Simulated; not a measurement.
The numbers below are computed, except where a source is named.
Isoelectronic series with 12 electrons, all held in the configuration [Ne] 3s2, which need not be the ground one along the series. Level of theory: Dirac Kohn-Sham, BLYP, spin-unpolarised, spherical densities, point nucleus (a radial shooting solver on a logarithmic mesh with Libxc functionals). Total energies (hartree) and mean radii <r> (bohr) (* marks an orbital that is empty in some or all of the ions):

| ion | E (hartree) | 3p3/2* | 3p1/2* | 3s1/2 | 2p3/2 |
|---|---|---|---|---|---|
| Ni16+ | -1393.88169 | 0.6088 | 0.6040 | 0.6168 | 0.2127 |
| Kr24+ | -2413.86443 | 0.4351 | 0.4294 | 0.4458 | 0.1582 |
| Ru32+ | -3728.91665 | 0.3384 | 0.3317 | 0.3476 | 0.1257 |
| Te40+ | -5353.50946 | 0.2765 | 0.2687 | 0.2833 | 0.1042 |
| Nd48+ | -7306.9997 | 0.2333 | 0.2243 | 0.2377 | 0.08879 |
| Er56+ | -9615.1293 | 0.2014 | 0.1912 | 0.2034 | 0.07723 |
| Os64+ | -12312.3715 | 0.1768 | 0.1653 | 0.1765 | 0.06821 |
| Po72+ | -15445.7401 | 0.1573 | 0.1443 | 0.1546 | 0.06096 |
| U80+ | -19081.3144 | 0.1413 | 0.1267 | 0.1362 | 0.05500 |
| Fm88+ | -23316.2734 | 0.1280 | 0.1115 | 0.1204 | 0.05000 |

Run times: 10 timed runs behind this took 0.06 to 0.07 s of wall time each (median 0.06 s), on one thread (processor not recorded).
